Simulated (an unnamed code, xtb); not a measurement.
Ranking isomers of C5H3FO2Se

4 gas-phase structures of C5H3FO2Se, from a drawn sample of its isomers (lower ones may exist). Each was relaxed with GFN2-xTB:

A. `O=C(O)c1[se]ccc1F`, a singlet
B. `O=C1C(=O)C(CF)=C1[SeH]`, a singlet
C. `O=COc1[se]ccc1F`, a singlet
D. `O=C(O)c1c[se]cc1F`, a singlet

**Question.** Estimate their order in r2SCAN-D4/def2-SVP energy at these geometries, lowest first.

**Answer.** Calculated order at r2SCAN-D4/def2-SVP: A (0.0), D (1.3), C (22.2), B (38.3) kcal/mol.

Energies above the lowest of each column, in kcal/mol; the last columns are at PBE0-D3(BJ)/def2-SVP geometries and were run for some of them only (a dash: not run or not comparable):

```csv
structure,GFN2-xTB,HF/STO-3G,r2SCAN-D4/def2-SVP,PBE0-D3(BJ)/def2-SVP,CCSD(T)/def2-SVP + ΔMP2/def2-TZVPP
A,0.0,0.5,0.0,0.0,0.0
D,3.5,0.0,1.3,1.9,1.2
C,5.4,11.5,22.2,21.8,21.6
B,41.5,39.3,38.3,–,–
```

CCSD(T)/def2-SVP + ΔMP2/def2-TZVPP puts A lowest of those it was run on; HF/STO-3G picks D. Flexible structures stand in one conformer each, not always the lowest. Frequencies (GFN2-xTB) were run for A, C, D alone. ΔMP2 is the change of the MP2 energy from the smaller to the larger basis.

Over these structures GFN2-xTB departs from r2SCAN-D4/def2-SVP by 7.0 kcal/mol on average once a common shift is removed. The r2SCAN-D4/def2-SVP energy: about 3.3 s on a shared host (unnamed code).

Hardware for the timed runs behind this: 4 threads of Arm Neoverse V1. The machines were shared, and the unnamed code was a development build.
